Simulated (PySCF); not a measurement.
The numbers are results of ωB97X-D3(BJ)/def2-TZVP // PBE0-D3(BJ)/def2-SVP (PySCF), not measurements. Gas-phase values, no solvent. Delta-SCF ions had no search for a lower state. Excitations are Tamm–Dancoff values on a coarser integration grid. The basis has no diffuse functions, so Rydberg states are missing or too high.

Reference species (SMILES): `[CH]1=Cc2cccc[c]2[GaH]1` (neutral, multiplicity 1).

```json
{
  "S1 oscillator strength": "0.035",
  "T1 excitation (TDA)": "2.76 eV",
  "HOMO–LUMO gap": "8.33 eV",
  "vertical ionisation energy (Delta-SCF)": "8.21 eV"
}
```

Changed species: `C1=Cc2ccccc2[SiH2]1` (E = [SiH2]; the reference has E = [GaH]).

Give the shifts of the S1 oscillator strength, T1 excitation (TDA), HOMO–LUMO gap and vertical ionisation energy (Delta-SCF).

the S1 oscillator strength rises by 0.070, to 0.105; the T1 excitation (TDA) rises by 0.41 eV, to 3.17 eV; the HOMO–LUMO gap rises by 0.96 eV, to 9.29 eV; the vertical ionisation energy (Delta-SCF) rises by 0.18 eV, to 8.39 eV.
